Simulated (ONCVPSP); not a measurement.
## Plane-wave convergence, ONCV potential for americium

| Item | Value |
| --- | --- |
| Element | americium (Am) |
| Generator | ONCVPSP 4.0.1 |
| Type | optimised norm-conserving Vanderbilt (ONCV) |
| Functional | LDA (Perdew-Zunger) |
| Relativity | scalar-relativistic |
| Frozen core | [Xe] 4f14 5d10 |
| Valence charge | 17 |
| Reference configuration | 5f7 6s2 6p6 7s1 (charge +1) |
| Partial waves | 6s+7s: rc 2.45 bohr, ncon 3, nbas 6, qcut 5.1 1/bohr, 2 projectors; 6p: rc 2.65 bohr, ncon 4, nbas 7, qcut 6.5 1/bohr, 2 projectors, debl 3.9 Ha; d scattering state at 0.46 Ha: rc 2.00 bohr, ncon 4, nbas 8, qcut 4.9 1/bohr, 1 projector; 5f: rc 1.35 bohr, ncon 4, nbas 9, qcut 11.2 1/bohr, 3 projectors, debl 0.9 Ha |
| Local potential | polynomial inside 0.85 bohr (lpopt 3, dvloc0 1 Ha) |
| Core correction | none |

In the d channel the program set the typed energies aside and used 0.050 Ha.

Problem. For each optimised wave give the share of its norm inside rc, the residual kinetic energy above qcut (Ha) and the cutoffs (Ha) for errors of 10, 1, 0.1 and 0.01 mHa per electron.

Solution.

```csv
wave,norm inside rc,residual KE,10 mHa,1 mHa,0.1 mHa,0.01 mHa
6s,0.979,2.2e-06,4.7,8.2,10.1,11.6
7s,0.127,2.2e-06,2.9,8.1,10.3,11.9
6p,0.924,2.0e-08,4.2,10.5,13.6,16.1
p projector 2,0.154,5.7e-07,10.4,15.3,17.8,19.3
d projector 1,0.086,3.0e-05,3.3,5.0,9.8,19.3
5f,0.608,2.9e-05,44.5,52.5,59.0,104.4
f projector 2,0.081,8.5e-06,38.3,48.5,56.3,62.9
f projector 3,0.057,1.6e-05,39.4,49.9,57.6,64.4
```

The occupied waves need 53 Ha and 59 Ha for 1 and 0.1 mHa. Note: ghosts flagged at negative energy: s at -328.7 eV, p at -150.2 eV, d at -84.1 eV; no localised positive-energy state flagged. A true bound ghost makes a file unfit for plane-wave use.

Timing: the ONCVPSP run behind this took 9.6 s of wall time on one thread (processor not recorded).
